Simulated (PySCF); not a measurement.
An unknown shows these calculated signals:

¹H NMR (400 MHz, computed): δ 6.58 (m, 1H), 6.14 (m, 1H), 5.36 (m, 1H), 5.20 (m, 1H), 2.50 (m, 1H), 1.62 (m, 1H), 1.17 (m, 1H), 0.74 (m, 1H).

¹³C{¹H} NMR (computed): δ 141.1 (CH), 134.3 (CH), 89.5 (CH), 24.5 (CH2), 14.3 (CH2).

[PySCF 2.14.0 with density-fitted response routines: GFN2-xTB structure; shielding tensors at PBE0/pcSseg-1 (GIAO); a single conformation; non-relativistic Hamiltonian; in vacuum]

Shifts are taken against calculated references (same method and geometry level): ¹H (σref 31.72) and ¹³C (σref 186.93) against TMS.

Which of these does the molecule contain: a Si–CH3 group, a non-aromatic C=C double bond, a heteroaromatic ring, a Si–H bond, an ester?

Results:


- A Si–CH3 group: no.
- A non-aromatic C=C double bond: yes.
- A heteroaromatic ring: no.
- A Si–H bond: yes (δH 5.36 (m)).
- An ester: no.

The data belong to SMILES F[C@@H]1C=CCC[Si@@H]1Cl, C$_{5}$H$_{8}$ClFSi; they needn't prove each group on their own.

Carbon signals by region: 2 in the sp2 and nitrile region (100–160 ppm), 1 at 50–100 ppm, 2 below 50 ppm.

Splittings by ¹⁹F in the carbon and heteronuclear signals aren't shown, as no couplings were computed. Shifts are as computed. Against solution values, carbons near 30 ppm lie about +3 ppm off and those near 130 ppm about +5 ppm. Of 1309 compounds with measured shifts, 239 miss one by over three times the rms of a fit or turn the order of signals round; such compounds aren't used in these exercises. Multiplicities follow the n + 1 count of equivalent neighbours, as no J values were calculated; m marks all less simple cases, F and P coupling included.

The PBE0/pcSseg-1 NMR shielding run behind this (16 atoms in its input) took 83 s of wall time on one thread of Intel Xeon at 2.5 GHz, with a peak memory of 0.85 GiB. The host was shared with other jobs.
